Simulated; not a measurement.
A set of 12 reactions (ligand exchange), with CCSD(T)/CBS values in kJ/mol:

```json
{"reaction": "`[SiH3]C#C[O][GeH3]` + `F[SiH](F)S` → `F[SiH](F)[S][GeH3]` + `OC#C[SiH3]`", "ΔE": "-12.1"}
{"reaction": "`[CH3][Sn]([Cl])([Cl])[Cl]` + `CCNC` → `CC[N](C)[Sn]([Cl])([Cl])[Cl]` + CH₄", "ΔE": "-12.7"}
{"reaction": "`BC(=C)Br` + `[OH][GeH2][F]` → `B[O][GeH2][F]` + `C=CBr`", "ΔE": "-108.6"}
{"reaction": "`[F][InH][SiH3]` + `O[SiH2]F` → `F[SiH2]O[SiH3]` + `[F][InH2]`", "ΔE": "-66.9"}
{"reaction": "`[SiH3]B[SiH2][SiH3]` + `C[AsH]C` → `C[As](C)[SiH3]` + `B[SiH2][SiH3]`", "ΔE": "-34.7"}
{"reaction": "`CB(F)F` + H₂Se → `FB(F)[SeH]` + CH₄", "ΔE": "-44.2"}
{"reaction": "`[SiH3][AlH][SH]` + PH₃ → `[SiH3][AlH][PH2]` + H₂S", "ΔE": "71.3"}
{"reaction": "`[F][Ti]([F])([Cl])[Br]` + HBr → `[F][Ti]([F])([Br])[Br]` + HCl", "ΔE": "-3.5"}
{"reaction": "`[SiH3]CO[SiH2]Cl` + `SC1CO1` → `[SiH3]SC1CO1` + `CO[SiH2]Cl`", "ΔE": "-76.6"}
{"reaction": "`C[CH](O)[GaH2]` + NH₃ → `[NH2][GaH2]` + `CCO`", "ΔE": "-82.9"}
{"reaction": "`FCO[SiH2]BCl` + `C[SeH]` → `C[Se]BCl` + `FCO[SiH3]`", "ΔE": "-105.6"}
{"reaction": "`C#CC#[C][AlH2]` + `N=C[SiH3]` → `[AlH2]/[N]=C\\[SiH3]` + `C#CC#C`", "ΔE": "-11.6"}
```

Computed with an electronic-structure code on PBE0-D4/def2-TZVP structures; ΔE is electronic, products minus reactants. CCSD(T)/CBS is the MP2 limit (def2-TZVPP, def2-QZVPP) plus CCSD(T) − MP2 in def2-TZVPP, frozen cores. This one scheme is used for every species. Functionals use def2-TZVPP. B3LYP here is the variant with VWN-RPA as its local correlation; programs differ in this. Elements past krypton have def2 core potentials. For As, Br, Ga, Ge, In, Se, Sn, Ti outer-core shells are correlated without core-valence functions, which leaves a few kJ/mol of doubt a bond. Scalar relativity is left out up to krypton. Each species was taken in one conformer, which may not be the lowest. Close contacts that the SMILES don't draw, and that count in the energies: Ga···O 2.32 Å in `C[CH](O)[GaH2]`.

(1) Give the mean, mean absolute and largest difference (level minus CCSD(T)/CBS, kJ/mol) for: PBE-D4, r2SCAN-D4, B3LYP-D4, PBE, HF/def2-TZVPP, MP2/def2-TZVPP, SCS-MP2/def2-TZVPP, CCSD/def2-TZVPP, CCSD(T)/def2-TZVPP, HF/def2-QZVPP, MP2/def2-QZVPP, SCS-MP2/def2-QZVPP, HF/CBS(def2), CCSD/CBS(def2). (Best estimate.)

The largest T1 diagnostic in the set is 0.022, for `[F][Ti]([F])([Cl])[Br]` (customary mark 0.02).

CCSD(T)/CBS is a level of theory with its own doubt, and the functionals carry their triple-zeta basis error, so these figures describe this set and don't rank the functionals.

Answers

(1) The program gave:
```
             level  mean  mean absolute  largest
            PBE-D4   2.5            6.0     21.8
         r2SCAN-D4   0.6            2.3      4.6
          B3LYP-D4   0.3            2.8     -8.3
               PBE   4.0            6.4     23.7
     HF/def2-TZVPP   1.1           12.3     30.1
    MP2/def2-TZVPP  -2.5            3.9    -10.9
SCS-MP2/def2-TZVPP  -1.2            4.1    -10.1
   CCSD/def2-TZVPP   1.3            3.8      7.7
CCSD(T)/def2-TZVPP   0.7            1.8      4.9
     HF/def2-QZVPP   0.8           12.8    -30.9
    MP2/def2-QZVPP  -3.0            3.8    -11.3
SCS-MP2/def2-QZVPP  -1.6            3.8    -10.0
      HF/CBS(def2)   0.8           12.9    -31.3
    CCSD/CBS(def2)   0.5            2.1      6.3
```

Wall times of runs on species here (2 to 16 atoms): PBE-D4/def2-TZVPP single point (47 runs), 0.2 to 7 s each on 2 to 8 threads, plus one NVIDIA H100 GPU for one of the runs; B3LYP-D4/def2-TZVPP single point (47 runs), 0.25 to 11 s each on 2 to 8 threads, plus one NVIDIA H100 GPU for one of the runs; r2SCAN-D4/def2-TZVPP single point (47 runs), 0.45 to 12 s each on 2 to 8 threads, plus one NVIDIA H100 GPU for one of the runs; MP2/def2-QZVPP single point (36 runs), 6 to 35 s each on 2 to 8 threads, plus one NVIDIA H100 GPU for 2 of the runs; PBE0-D4/def2-TZVP relaxation (47 runs), 0.6 s to 4.4 min each on 2 to 8 threads, plus one NVIDIA H100 GPU for 2 of the runs; PBE0-D4/def2-TZVP vibrational analysis (41 runs), 1.5 s to 4.7 min each on 2 to 8 threads, plus one NVIDIA H100 GPU for 2 of the runs. They ran on various AMD EPYC, Arm Neoverse and Intel Xeon processors (where recorded). Some hosts and some GPUs were shared with other jobs. The program was a development build.
